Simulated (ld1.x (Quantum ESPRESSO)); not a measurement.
**How hard is this Al (Z = 13) ultrasoft potential?**

```json
{"Element": "Al (Z = 13)", "Generator": "ld1.x (Quantum ESPRESSO) 7.5", "Type": "ultrasoft", "Functional": "LDA (PZ)", "Relativity": "scalar-relativistic", "Frozen core": "[Ne]", "Valence charge": "3", "Reference configuration": "3s2 3p0 (charge +1)", "Partial waves": "3s (bound): rcut 1.25, rcutus 1.70 bohr; 3s channel at 3.55 Ry: rcut 1.25, rcutus 1.70 bohr; 3p (bound, empty): rcut 1.55, rcutus 1.95 bohr; 3p channel at 3.2 Ry: rcut 1.55, rcutus 1.95 bohr", "Local potential": "all-electron potential smoothed inside 1.50 bohr (lloc = -1)", "Core correction": "Bessel-smoothed model core, default radius (core density twice the valence density)", "Augmentation charge": "PSQ, radius 1.20 bohr"}
```

The pseudo-atom Hamiltonian at the reference potential is diagonalised in spherical Bessel functions j_l(qr) that vanish at 20 bohr, with q² up to the cutoff. All-electron valence levels (Ry): 3s -1.0969, 3p -0.6730.

How do the lowest levels (Ry) of each channel move with the cutoff, and are there ghosts?

```
cutoff (Ry)     s #1     p #1     p #2     d #1     f #1    f #2  Σ f·Δε (mRy)
          8  -1.0867  -0.6729  -0.1778  -0.2209  -0.0502  0.0474          20.4
         10  -1.0932  -0.6730  -0.1778  -0.2220  -0.0502  0.0474           7.4
         12  -1.0958  -0.6730  -0.1778  -0.2226  -0.0502  0.0474           2.1
         15  -1.0966  -0.6730  -0.1779  -0.2230  -0.0502  0.0474           0.6
         18  -1.0967  -0.6730  -0.1779  -0.2234  -0.0502  0.0474           0.4
         21  -1.0967  -0.6730  -0.1779  -0.2235  -0.0502  0.0474           0.3
        400  -1.0969  -0.6730  -0.1779  -0.2236  -0.0502  0.0474           0.0
```

Result: no extra level below or beside the all-electron valence levels (s, p, d, f tested); 10 mRy is reached at 10 Ry and 1 mRy at 15 Ry.

Test run stopped at test 2 of 9 (negative rho).

Time and hardware: the calculation behind this took 0.46 s of wall time on one thread (processor not recorded).
